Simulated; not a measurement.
## Which isomer of BClH6OSi2 gives these data?

These gas-phase data were calculated for one isomer of BClH6OSi2 at B3LYP-D3(BJ)/def2-SVP (harmonic, unscaled wavenumbers; equilibrium rotational constants with average atomic masses):

| Item | Value |
| --- | --- |
| rotational constants | 2.343, 1.98, 1.222 GHz |
| all wavenumbers above 1500 cm⁻¹ | 2635, 2524, 2259, 2239, 2227, 2217 |

Candidates:

(1) `BO[Si@H]([SiH3])Cl`, a singlet
(2) `[SiH3]OB([SiH3])Cl`, a singlet

Task: Which structure fits?

Result: Candidate (1). The band at 2635 cm⁻¹ lies where the B–H stretch is expected; (2) has no mode between 2350 and 2900 cm⁻¹.

The same quantities for all candidates:

```tsv
	rotational constants (GHz)	wavenumbers above 1500 cm⁻¹	E above the lowest, B3LYP-D3(BJ)/def2-SVP (kcal/mol)
(1)	2.343, 1.98, 1.222	2635, 2524, 2259, 2239, 2227, 2217	0.0
(2)	3.229, 1.373, 0.986	2272, 2262, 2254, 2218, 2210, 2208	0.4
```

Harmonic stretches to hydrogen usually lie a few per cent above observed fundamentals. Each candidate is one conformer. Programs: an electronic-structure code.

Run times: 4 timed runs behind this (inputs of 11 atoms) needed 46 s to 2.7 min of wall time each, on 2 threads of Intel Xeon Platinum 8488C (Sapphire Rapids). The hosts were shared, so the times are rough. The program was a development build.
